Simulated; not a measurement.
Species: the lutetium ion Lu+. Configuration: [Kr] 4d10 4f14 5s1.5 5p6 6s2 7s0.5 (fractional occupations, a model configuration).

Calculated with a radial shooting solver on a logarithmic mesh with Libxc functionals: Dirac Kohn-Sham, BP86, spin-unpolarised, spherical densities, point nucleus.

Energy parts (hartree):
part                       energy
total                 -14581.5122
kinetic                16257.8320
electron-nucleus      -36228.0107
Hartree                 5692.1950
exchange-correlation    -303.5284

Orbitals (lengths in bohr, moments of r in powers of bohr; r(max) is where P^2 peaks; r(90%) holds 90 % of the orbital's charge):
| orbital | occ. | eigenvalue (hartree) | r(90%) | r(max) | small-component weight |
|---|---|---|---|---|---|
| 1s1/2 | 2 | -2322.109 | 0.0351 | 0.01213 | 7.12e-02 |
| 2s1/2 | 2 | -395.4635 | 0.127 | 0.06948 | 1.60e-02 |
| 2p1/2 | 2 | -377.4573 | 0.112 | 0.05192 | 1.61e-02 |
| 2p3/2 | 4 | -336.3692 | 0.122 | 0.05844 | 1.46e-02 |
| 3s1/2 | 2 | -90.02584 | 0.312 | 0.1959 | 5.22e-03 |
| 3p1/2 | 2 | -82.06547 | 0.304 | 0.1838 | 5.16e-03 |
| 3p3/2 | 4 | -73.30191 | 0.323 | 0.1973 | 4.75e-03 |
| 3d3/2 | 4 | -59.79991 | 0.296 | 0.1552 | 4.63e-03 |
| 3d5/2 | 6 | -57.88701 | 0.301 | 0.1589 | 4.52e-03 |
| 4s1/2 | 2 | -18.34814 | 0.687 | 0.4465 | 1.69e-03 |
| 4p1/2 | 2 | -15.10811 | 0.707 | 0.4474 | 1.61e-03 |
| 4p3/2 | 4 | -13.11537 | 0.754 | 0.4762 | 1.45e-03 |
| 4d3/2 | 4 | -7.79206 | 0.814 | 0.4759 | 1.26e-03 |
| 4d5/2 | 6 | -7.42850 | 0.831 | 0.4851 | 1.22e-03 |
| 4f5/2 | 6 | -0.91675 | 1.21 | 0.4660 | 7.81e-04 |
| 4f7/2 | 8 | -0.86033 | 1.24 | 0.4714 | 7.62e-04 |
| 5s1/2 | 1.5 | -2.76250 | 1.68 | 1.041 | 3.52e-04 |
| 5p1/2 | 2 | -1.85490 | 1.90 | 1.128 | 2.82e-04 |
| 5p3/2 | 4 | -1.59099 | 2.05 | 1.213 | 2.44e-04 |
| 6s1/2 | 2 | -0.49134 | 4.46 | 2.740 | 5.39e-05 |
| 7s1/2 | 0.5 | -0.16130 | 10.0 | 6.774 | 1.26e-05 |

The highest occupied level is 7s1/2 at -4.389 eV. The density falls to 0.001 e/bohr^3 at r = 4.54 bohr. Summed over all electrons, <r^2> = 80.63 bohr^2, which gives a Langevin (diamagnetic) susceptibility term of -63.9 x 10^-6 cm^3/mol.

Time and hardware: the calculation behind this took 0.24 s of wall time on one thread (processor not recorded).
